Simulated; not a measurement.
At45+, 40 electrons, occupied as [Kr] 4d4.

All-electron calculation, Dirac Kohn-Sham, PBE, spin-unpolarised, spherical densities, finite nucleus; open shells fill j = l - 1/2 first; Fermi nuclear charge, rms radius 5.5391 fm. Program: a radial shooting solver on a logarithmic mesh with Libxc functionals.

Energy parts (eV):
| part | energy |
|---|---|
| total | -586763.26 |
| kinetic | 698505.77 |
| electron-nucleus | -1402266.89 |
| Hartree | 125909.14 |
| exchange-correlation | -8911.28 |

Orbitals (lengths in bohr, moments of r in powers of bohr; r(max) is where P^2 peaks):
| orbital | occ. | eigenvalue (eV) | r(max) | small-component weight |
|---|---|---|---|---|
| 1s1/2 | 2 | -97835.85 | 0.009301 | 1.06e-01 |
| 2s1/2 | 2 | -19495.95 | 0.05456 | 2.46e-02 |
| 2p1/2 | 2 | -18841.85 | 0.03964 | 2.48e-02 |
| 2p3/2 | 4 | -16241.17 | 0.04770 | 2.15e-02 |
| 3s1/2 | 2 | -6335.715 | 0.1529 | 8.52e-03 |
| 3p1/2 | 2 | -6043.785 | 0.1421 | 8.46e-03 |
| 3p3/2 | 4 | -5442.994 | 0.1579 | 7.56e-03 |
| 3d3/2 | 4 | -4973.800 | 0.1221 | 7.41e-03 |
| 3d5/2 | 6 | -4846.689 | 0.1264 | 7.17e-03 |
| 4s1/2 | 2 | -2864.734 | 0.3276 | 3.61e-03 |
| 4p1/2 | 2 | -2735.919 | 0.3224 | 3.54e-03 |
| 4p3/2 | 4 | -2545.570 | 0.3481 | 3.25e-03 |
| 4d3/2 | 4 | -2342.545 | 0.3311 | 3.10e-03 |
| 4d5/2 | 0 | -2302.713 | 0.3381 | 3.03e-03 |
| 5s1/2 | 0 | -1621.138 | 0.5921 | 1.90e-03 |
| 5p1/2 | 0 | -1559.627 | 0.5947 | 1.86e-03 |
| 5p3/2 | 0 | -1478.725 | 0.6305 | 1.75e-03 |

The highest occupied level is 4d3/2 at -2342.5 eV. For comparison, the ionisation energy in NIST's Atomic Spectra Database is 2373 eV (theoretical). In exact Kohn-Sham theory the highest level is minus the ionisation energy, but local and semilocal functionals leave it too shallow, through self-interaction and a potential that decays too fast; potentials with the right tail come closer. The electron density at the nucleus is 3.506e+06 e/bohr^3.

Beside tabulated values, note that spin-unpolarised runs miss the spin-polarisation part of the exchange energy of open shells.

Time and hardware: the run behind this took 0.09 s of wall time on one thread (processor not recorded).
